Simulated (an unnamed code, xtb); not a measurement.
**Ranking isomers of C5H5Cl2FO**

6 gas-phase structures of C5H5Cl2FO, from a drawn sample of its isomers (lower ones may exist). Each was relaxed with GFN2-xTB; where two conformers were screened, the lower at r2SCAN-D4/def2-SVP is listed:

A. `F[C@@H]1OC=CCC1(Cl)Cl`, a singlet
B. `O=C1CC(C(F)(Cl)Cl)C1`, a singlet
C. `O=C1CC(F)(C(Cl)Cl)C1`, a singlet
D. `FC1=CCO[C@@H]1C(Cl)Cl`, a singlet
E. `O=C=CCC(Cl)(Cl)CF`, a singlet
F. `CCC(Cl)(Cl)C(F)=C=O`, a singlet

Make a reasoned guess at their ranking by r2SCAN-D4/def2-SVP single-point energy.

Calculated order at r2SCAN-D4/def2-SVP: A (0.0), B (4.7), C (8.1), E (11.0), D (16.5), F (23.8) kcal/mol.

Energies above the lowest of each column, in kcal/mol; the last columns are at B3LYP/def2-SVP geometries and were run for some of them only (a dash: not run or not comparable):

```csv
structure,GFN2-xTB,HF/STO-3G,r2SCAN-D4/def2-SVP,B3LYP/def2-SVP,CCSD(T)/def2-SVP + ΔMP2/def2-TZVPP
A,0.0,0.0,0.0,0.0,0.0
B,10.8,4.2,4.7,3.9,6.6
C,12.7,8.6,8.1,6.4,7.7
E,19.9,37.0,11.0,7.8,9.9
D,15.3,5.6,16.5,13.7,–
F,26.8,38.6,23.8,–,–
```

Every level run on A puts it lowest or level with the lowest. Some further structures that were screened fall inside this span and aren't listed. Flexible structures stand in one conformer each, not always the lowest. Frequencies (GFN2-xTB) were run for A, B, C, E alone. ΔMP2 is the change of the MP2 energy from the smaller to the larger basis.

Over these structures GFN2-xTB departs from r2SCAN-D4/def2-SVP by 3.0 kcal/mol on average once a common shift is removed. The r2SCAN-D4/def2-SVP energy: about 2.7 s on a shared host (unnamed code).

Hardware used for the timed runs behind this: 4 threads of Arm Neoverse V1. The machines were shared with other jobs.
